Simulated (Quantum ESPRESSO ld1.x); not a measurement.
The californium ion Cf3+, 95 electrons, occupied as [Rn] 5f9 (the NIST ground configuration). Calculated with ld1.x of Quantum ESPRESSO 7.5: Dirac Kohn-Sham, BLYP, spin-unpolarised, spherical densities, point nucleus; open shells are shared between the two j in proportion to 2j + 1.

Normalised radial functions P(r) = r R(r) (large component), r in bohr:

```
   r/bohr * 5d5/2, o 6s1/2, + 5f5/2 (the largest magnitude, 1.32, reaches the edge; | marks zero, & curves that meet)
 0.002214                             &  o
 0.003465                             &  o
 0.005381                             &  o
 0.008354                             & o
  0.01297                             &*
  0.02014                           o +*
  0.03127                         o   +   *
  0.04856                           o |+      *
   0.0754                             |  +o      *
   0.1171                             |    o+*
   0.1818                     * o     |          +
   0.2822               *        o    |       +
   0.4382                        +    |      *   o
   0.6805          +                  |o                         *
    1.057        o+                   |                *
    1.641              o   +          |   *
    2.547                         +o  *
    3.955                            +&
```

5d5/2: eigenvalue -150.20 eV, 2 radial nodes at r = 0.146, 0.391 bohr, <r> = 0.784 bohr, 90 % of the charge inside 1.14 bohr. 6s1/2: eigenvalue -84.151 eV, 5 radial nodes at r = 0.0136, 0.0571, 0.147, 0.322, 0.689 bohr, <r> = 1.29 bohr, 90 % of the charge inside 1.83 bohr. 5f5/2: eigenvalue -33.330 eV, 1 radial node at r = 0.382 bohr, <r> = 1.11 bohr, 90 % of the charge inside 1.77 bohr.

The calculation behind this took 1 s of wall time on one thread of Intel Xeon at 2.6 GHz. The host was shared with other jobs, which can slow a run.
